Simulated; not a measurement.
Consider the cleavage of the Si–Si bond: `[AlH2][SiH2][SiH2]Cl` + `SS` → `SS[SiH2]Cl` + `[AlH2][SiH3]`.

Computed with an electronic-structure code on PBE0-D4/def2-TZVP structures; ΔE is electronic, products minus reactants. CCSD(T)/CBS adds triple-zeta CCSD(T) − MP2 to the extrapolated MP2 energy (def2 sets, frozen cores). This one scheme is used for every species. Functionals use def2-TZVPP. B3LYP here is the variant with VWN-RPA as its local correlation; programs differ in this. HSE06 is defined as in plane-wave codes. Each species was taken in one conformer, which may not be the lowest. Close contacts that the SMILES don't draw, and that count in the energies: Cl···Al 2.53 Å in `[AlH2][SiH2][SiH2]Cl`.

`[AlH2][SiH2][SiH2]Cl`:

```xyz
10

Al    1.056   -0.448   -1.438
Si   -0.341    1.256   -0.312
Si   -0.692   -0.312    1.382
Cl    0.390   -1.953    0.485
H     0.422   -1.240   -2.658
H     2.623   -0.362   -1.206
H    -1.675    1.624   -0.864
H     0.266    2.468    0.307
H    -0.010   -0.141    2.690
H    -2.038   -0.893    1.614
```

`SS`:

Cartesian coordinates in Å:
```
S 0.216 -1.052 0.337
S 0.687 0.878 -0.154
H -0.866 -0.808 1.102
H -0.037 0.981 -1.285
```

`SS[SiH2]Cl`:

Z-matrix (Å, degrees):
```
Si
S 1 2.128
Cl 1 2.052 2 111.5
H 1 1.477 2 110.4 3 -119.3
H 1 1.481 2 106.4 3 117.8
S 2 2.065 1 97.5 3 67.6
H 6 1.346 2 97.6 1 -86.0
```

`[AlH2][SiH3]`:

Cartesian coordinates in Å:
```
Al -1.232 -0.422 -0.535
Si 0.922 0.291 0.406
H -1.704 -1.937 -0.475
H -2.182 0.652 -1.221
H 1.772 0.919 -0.648
H 0.719 1.321 1.466
H 1.704 -0.825 1.007
```

| level | ΔE (kcal/mol) | difference from CCSD(T)/CBS |
| --- | --- | --- |
| PBE-D4 | -4.1 | 3.3 |
| revPBE-D4 | -5.1 | 2.3 |
| BLYP-D4 | -7.6 | -0.2 |
| r2SCAN-D4 | -6.0 | 1.4 |
| B97M-V | -6.8 | 0.6 |
| PBE0-D4 | -4.8 | 2.6 |
| r2SCANh-D4 | -6.1 | 1.3 |
| r2SCAN0-D4 | -6.2 | 1.2 |
| BHLYP-D4 | -8.6 | -1.2 |
| CAM-B3LYP-D4 | -8.1 | -0.7 |
| ωB97X-V | -6.9 | 0.5 |
| ωB97M-V | -6.7 | 0.7 |
| B2PLYP | -8.6 | -1.2 |
| PBE-QIDH | -6.6 | 0.8 |
| PBE | -4.4 | 3.0 |
| revPBE | -5.5 | 1.9 |
| BLYP | -8.2 | -0.8 |
| PBE0 | -5.1 | 2.3 |
| B3LYP | -8.3 | -0.9 |
| r2SCANh | -6.2 | 1.2 |
| r2SCAN0 | -6.3 | 1.1 |
| HSE06 | -5.1 | 2.3 |
| BHLYP | -9.4 | -2.0 |
| CAM-B3LYP | -8.4 | -1.0 |
| LC-ωPBE | -5.9 | 1.5 |
| RPA@PBE/def2-TZVPP | -6.7 | 0.7 |
| HF/def2-SVP | -10.5 | -3.1 |
| MP2/def2-SVP | -7.2 | 0.2 |
| CCSD/def2-SVP | -6.1 | 1.3 |
| CCSD(T)/def2-SVP | -5.6 | 1.8 |
| HF/def2-TZVPP | -12.8 | -5.4 |
| MP2/def2-TZVPP | -8.8 | -1.4 |
| SCS-MP2/def2-TZVPP | -9.4 | -2.0 |
| CCSD/def2-TZVPP | -7.7 | -0.3 |
| HF/def2-QZVPP | -12.8 | -5.4 |
| MP2/def2-QZVPP | -9.0 | -1.6 |
| SCS-MP2/def2-QZVPP | -9.7 | -2.3 |
| HF/CBS(def2) | -12.8 | -5.4 |
| MP2/CBS(def2) | -9.2 | -1.8 |
| CCSD/CBS(def2) | -8.1 | -0.7 |
| CCSD(T)/CBS | -7.4 | 0 |

Largest T1 diagnostic among the species: 0.012.

In def2-TZVPP, CCSD(T) changes the Hartree–Fock value by +5.8 kcal/mol (the triples alone add +0.7 kcal/mol) and MP2 changes it by +4.0 kcal/mol. From BLYP to BHLYP (50 % exact exchange), in def2-TZVPP and without D4, ΔE moves by −1.1 kcal/mol.

CCSD(T)/CBS has its own doubt, a few kJ/mol and more with outer-core shells, so smaller differences from it don't rank the levels.

Wall-clock times of runs on species here (4 to 10 atoms): CCSD(T)/def2-SVP single point (4 runs), 0.2 to 3.3 s each; LC-wPBE/def2-TZVPP single point (4 runs), 0.75 to 4.3 s each; r2SCAN-D4/def2-TZVPP single point (4 runs), 1.5 to 8 s each; B3LYP-D4/def2-TZVPP single point (4 runs), 0.85 to 8 s each; PBE0-D4/def2-TZVP relaxation (4 runs), 4.2 to 33 s each; PBE0-D4/def2-TZVP vibrational analysis (4 runs), 11 s to 3.6 min each. They ran on 2 threads of Arm Neoverse V2 or Intel Xeon 6975P-C (where recorded). Some hosts were shared, so the times are rough. The program was a development build.
